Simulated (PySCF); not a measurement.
Sb(Me)2(TeH) (C₂H₇SbTe), SMILES [CH3][Sb]([CH3])[TeH].

Geometry: PBE0-D3(BJ)/def2-SVP. The structure was generated by enumeration; whether it is a known compound was not checked. The def2 effective core potentials stand for the cores of Sb, Te; spin–orbit coupling is left out.

Calculation: PySCF with TDDFT-B3LYP/def2-SVPD.

Vertical excitations. The molecule is in vacuum. State labels are in the subgroup Cs.

```csv
state,symmetry,energy (eV),λ (nm),f,main pairs
S1,A",3.43,361,0.001,HOMO→LUMO 99 %
S2,A",4.46,278,0.016,HOMO→LUMO+1 99 %
S3,A',4.52,274,0.125,HOMO−1→LUMO 83 %
S4,A',4.91,253,0.054,HOMO→LUMO+2 83 %
S5,A',5.30,234,0.015,HOMO−1→LUMO+1 97 %
S6,A",5.45,228,0.000,HOMO→LUMO+3 87 %
S7,A",5.58,222,0.074,HOMO−1→LUMO+2 85 %
S8,A",5.92,210,0.061,HOMO→LUMO+4 84 %
S9,A",5.95,208,0.003,HOMO−3→LUMO 83 %
S10,A",6.00,207,0.015,HOMO→LUMO+5 83 %
T1,A",3.10,400,0,HOMO→LUMO 98 %
T2,A',3.53,351,0,HOMO−1→LUMO 97 %
T3,A",4.02,308,0,HOMO→LUMO+1 96 %
T4,A',4.63,268,0,HOMO→LUMO+2 98 %
```
Triplets are in the Tamm–Dancoff approximation, which puts them higher than full response would, so one can lie above its singlet here.
